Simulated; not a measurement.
The numbers below are computed, except where a source is named.
Neutral hassium, 108 electrons, occupied as [Rn] 5f14 6d5.75 7s2 7p0.25 (fractional occupations, a model configuration). Code: a radial shooting solver on a logarithmic mesh with Libxc functionals. Model: Dirac Kohn-Sham, LDA (Slater exchange, Perdew-Wang correlation), spin-unpolarised, spherical densities, point nucleus; open shells fill j = l - 1/2 first.

Normalised radial functions P(r) = r R(r) (large component), r in bohr:

```
   r/bohr * 5f7/2, o 7s1/2, + 7p1/2 (the largest magnitude, 1.21, reaches the edge; | marks zero, & curves that meet)
0.0007707                             &o
0.0009117                             &o
 0.001078                             &o
 0.001276                             &o
 0.001497                             &o
 0.001771                             &o
 0.002095                             &o
 0.002478                             &o
 0.002932                             &o
 0.003468                             *&
 0.004102                             *&
 0.004853                             *&
  0.00574                             *&
 0.006791                             *&
 0.008033                             *&
 0.009502                             &+
  0.01115                             &+
  0.01319                             &+
   0.0156                            o*+
  0.01846                            o*+
  0.02184                           o *+
  0.02583                           o *+
  0.03056                           o *+
  0.03614                            o+*
  0.04276                            o+*
  0.05058                            +o *
  0.05983                           + |o *
  0.07078                           + | o *
  0.08372                           + |  o  *
  0.09825                            +| o     *
   0.1162                             +o         *
   0.1375                            o|+           *
   0.1626                          o  | +            *
   0.1924                         o   | +            *
   0.2276                          o  | +          *
   0.2692                             &       *
   0.3185                           + |* o
   0.3767                     *    +  |    o
   0.4457            *             +  |   o
   0.5272      *                     +|o
   0.6236  *                       o  | +
   0.7377  *                   o      |   +
   0.8657     *               o       |     +
    1.024         *              o    |    +
    1.211              *              o +
    1.433                   *       + |     o
    1.695                       &     |          o
    2.005                    +     *  |              o
    2.372                 +         * |               o
    2.806                +           *|             o
    3.319                +            *           o
    3.927                  +          *        o
    4.645                    +        *     o
    5.495                      +      *  o
    6.448                        +    * o
    7.628                          +  *o
    9.023                           + &
    10.67                            +&
    12.63                             &
    14.94                             &
    17.67                             &
```

5f7/2: eigenvalue -40.226 eV, 1 radial node at r = 0.324 bohr, <r> = 0.815 bohr, 90 % of the charge inside 1.25 bohr. 7s1/2: eigenvalue -8.141 eV, 6 radial nodes at r = 0.0110, 0.0478, 0.124, 0.269, 0.551, 1.22 bohr, <r> = 2.77 bohr, 90 % of the charge inside 4.07 bohr. 7p1/2: eigenvalue -2.736 eV, 5 radial nodes at r = 0.0386, 0.117, 0.267, 0.570, 1.34 bohr, <r> = 3.70 bohr, 90 % of the charge inside 5.65 bohr.

Run time: the calculation behind this took 0.27 s on one thread (processor not recorded).
